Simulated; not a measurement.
Reactions of BFGaH3O, SMILES `[BH2][Ga]([OH])[F]`.

Program: an electronic-structure code. Geometries: PBE0-D4/def2-TZVP. ΔE: electronic, gas phase. CCSD(T)/CBS is the MP2 limit (def2-TZVPP, def2-QZVPP) plus CCSD(T) − MP2 in def2-TZVPP, frozen cores. This one scheme is used for every species. For Br, Ga outer-core shells are correlated without core-valence functions, which leaves a few kJ/mol of doubt a bond. Scalar relativity is left out up to krypton. One conformer a species, not always the lowest.

Question: Order these by ΔE at CCSD(T)/CBS, lowest first. (An estimate is asked.)
A. `[BH2][Ga]([OH])[F]` + `BNC` → `BN(B)C` + `[OH][GaH][F]`
B. `[BH2][Ga]([OH])[F]` + HBr → `[OH][Ga]([F])[Br]` + BH₃
C. `[BH2][Ga]([OH])[F]` + `CNCN` → `BN(C)CN` + `[OH][GaH][F]`
D. `[BH2][Ga]([OH])[F]` + `O[SiH]([SiH3])Cl` → `BO[SiH]([SiH3])Cl` + `[OH][GaH][F]`

Answer: C (-1.61 eV), D (-1.36 eV), B (-1.12 eV), A (-1.00 eV).

Largest T1 diagnostic: 0.015, for `[OH][GaH][F]`.

Wall times of runs on species here: PBE0-D4/def2-TZVP vibrational analysis (9 runs), 3.5 s to 3.2 min each. They ran on 2 to 4 threads of various AMD EPYC and Arm Neoverse processors (where recorded). Some shared hosts; development build.
